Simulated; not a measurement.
Species: Fe IV. Configuration: [Ne] 3s2 3p5.5 3d5 4p0.5 (fractional occupations, a model configuration). All-electron calculation, Dirac Kohn-Sham, PBEsol, spin-unpolarised, spherical densities, finite nucleus; open shells fill j = l - 1/2 first; Fermi nuclear charge, rms radius 3.7377 fm. Program: a radial shooting solver on a logarithmic mesh with Libxc functionals.

Normalised radial functions P(r) = r R(r) (large component), r in bohr:

```
   r/bohr * 3d3/2 (the largest magnitude, 1.01, reaches the edge; | marks zero)
 0.001936 *
 0.002521 *
 0.003283 *
 0.004274 *
  0.00561 *
 0.007306 *
 0.009513 *
  0.01239 *
  0.01613 *
    0.021 *
  0.02735 *
   0.0359 *
  0.04674 |*
  0.06086 |*
  0.07925 | *
   0.1032 |    *
   0.1344 |       *
    0.175 |             *
   0.2297 |                     *
   0.2991 |                               *
   0.3894 |                                         *
   0.5071 |                                                  *
   0.6603 |                                                      *
   0.8597 |                                                   *
    1.119 |                                           *
    1.469 |                              *
    1.913 |                  *
    2.491 |        *
    3.244 |  *
    4.224 |*
    5.501 *
    7.163 *
```

3d3/2: eigenvalue -47.850 eV, 0 radial nodes, <r> = 0.955 bohr, 90 % of the charge inside 1.59 bohr.

Run time: the calculation behind this took 0.1 s of wall time on one thread (processor not recorded).
